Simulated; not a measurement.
Reaction (formal exchange of groups at the Si–F bond): `C=C1C[SiH]1F` + BH₃ → `B[SiH]1CC1=C` + H–F

Calculated with an electronic-structure code (gas phase, PBE0-D4/def2-TZVP geometries, no zero-point term in ΔE). CBS: MP2 limit from def2 TZ/QZ plus the TZ coupled-cluster correction, frozen cores. This one scheme is used for every species. DFT in def2-TZVPP. B3LYP here is the variant with VWN-RPA as its local correlation; programs differ in this.

CCSD(T)/CBS gives +120.1 kJ/mol.

Q: Another level gave +121.8 kJ/mol. Which?
A. PBE0-D4/def2-TZVPP
B. B3LYP/def2-TZVPP
C. r2SCAN-D4/def2-TZVPP
D. B3LYP-D4/def2-TZVPP

A: D. B3LYP-D4 121.8, r2SCAN-D4 113.4, B3LYP 127.4, PBE0-D4 103.9 kJ/mol.

Largest T1 diagnostic among the species: 0.016.

From PBE to PBE0 (25 % exact exchange), in def2-TZVPP and without D4, ΔE moves by +12.6 kJ/mol. In def2-TZVPP, CCSD(T) changes the Hartree–Fock value by −46.3 kJ/mol (the triples alone add −7.9 kJ/mol) and MP2 changes it by −42.4 kJ/mol.

CCSD(T)/CBS has its own doubt, a few kJ/mol and more with outer-core shells, so smaller differences from it don't rank the levels.

Wall-clock times of runs on species here (2 to 12 atoms): PBE0-D4/def2-TZVPP single point (4 runs), 0.15 to 2.4 s each; CCSD(T)/def2-TZVPP single point (4 runs), 0.25 s to 1.7 min each. They ran on 2 to 4 threads of Arm Neoverse V2 (where recorded). Some hosts were shared, so the times are rough. The program was a development build.
